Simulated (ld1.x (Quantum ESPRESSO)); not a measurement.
# Po (Z = 84): one change to a TM potential, before and after

```json
{
  "Element": "Po",
  "Generator": "ld1.x (Quantum ESPRESSO) 7.5",
  "Type": "norm-conserving Troullier–Martins (Kleinman–Bylander form)",
  "Functional": "LDA (PZ)",
  "Relativity": "scalar-relativistic",
  "Frozen core": "[Xe] 4f14 5d10",
  "Valence charge": "6",
  "Reference configuration": "6s2 6p4",
  "Partial waves": "6s (bound): rc 1.70 bohr; 6p (bound): rc 2.05 bohr; 6d channel at 0.15 Ry: rc 1.80 bohr",
  "Local potential": "all-electron potential smoothed inside 1.90 bohr (lloc = -1)",
  "Core correction": "Bessel-smoothed model core inside 1.00 bohr"
}
```

All-electron outer shells of the reference configuration (LDA (PZ), scalar-relativistic, ld1.x):

| shell | level (eV) | outermost node (bohr) | outermost maximum (bohr) |
| --- | --- | --- | --- |
| 5p | -106.27 | 0.47 | 0.83 |
| 5d | -33.33 | 0.50 | 0.99 |
| 6s | -17.20 | 0.96 | 1.79 |
| 6p | -5.82 | 1.11 | 2.30 |

Change: local potential all-electron potential smoothed inside 1.50 bohr (lloc = -1).

Cutoffs: the cutoffs (Ry, on a coarse ladder) from which the occupation-weighted sum of valence levels, in a spherical-Bessel basis at the reference potential, stays within 10 and 1 mRy of its value at 400 Ry; they do not see the model core or the augmentation charge, which bear on the density cutoff. Errors are all-electron minus pseudo energies relative to the spin-unpolarised reference configuration.

Predict the effect on cutoff, ghosts and configuration errors.

The potential gets neither clearly harder nor softer (30 Ry and 60 Ry → 30 Ry and 60 Ry); the bound ghosts move from d, s to d, p, s; the number of tests that count goes from 9 to 8; of the 8 tests that both files solve, the error grows in 6 and shrinks in 1 by more than 15 % and 0.3 meV (median size 19.9 → 24.2 meV); the range in which the s phases agree narrows (upper end at the end of the scan → 3.0); the range in which the p phases agree widens (upper end 0.6 → at the end of the scan). In the separable form a ghost depends on how the local part lies against the semilocal potential of the channel, so the choice of the local part can create or remove one.

```csv
quantity,base,changed
"cutoff, loose",30 Ry,30 Ry
"cutoff, tight",60 Ry,60 Ry
loose cutoff by channel (10 mRy a level),"s 30 Ry, p 10 Ry","s 25 Ry, p 8 Ry"
bound ghosts,"d, s","s, d, p"
"tests counted (converged, no solver errors)",9 of 9,8 of 9
"error for 6s2 6p3, meV [ΔE 9.43 eV]",-6.8,-12
"error for 6s2 6p2, meV [ΔE 26.72 eV]",-41,-61
"error for 6s1 6p4, meV [ΔE 21.68 eV]",-31,-68
"error for 6s0 6p6, meV [ΔE 23.47 eV]",-64,-130
"error for 6s2 6p3.5, meV [ΔE 3.79 eV]",-1.8,-3.2
"error for 6s1 6p5, meV [ΔE 11.56 eV]",-21,-32
"error for 6s2 6p4 (spin-polarised), meV [ΔE -0.44 eV]",-1.0,-1.0
"error for 6s2 6p3 (spin-polarised), meV [ΔE 8.22 eV]",-19,-16
s: phases at 2.25 bohr within 0.05 rad from the reference energy up to (Ry; the scan ends near 5),to the end of the scan,3.0
p: phases at 2.25 bohr within 0.05 rad from the reference energy up to (Ry; the scan ends near 5),0.6,to the end of the scan
d: phases at 2.25 bohr within 0.05 rad from the reference energy up to (Ry; the scan ends near 5),0.9,0.3
```

Changed file: Tests not counted: 6s2 6p1 (solver errors, printed error -3.5 eV). A true bound ghost makes a file unfit for plane-wave use even where its test errors are small: the radial tests pick states by their node count and pass the ghost by. Where a test does run into it, the solver fails or the error is huge.

Timing: of two timed runs behind this, the shorter took 1.6 s of wall time and the longer 1.7 s, on one thread (processor not recorded).
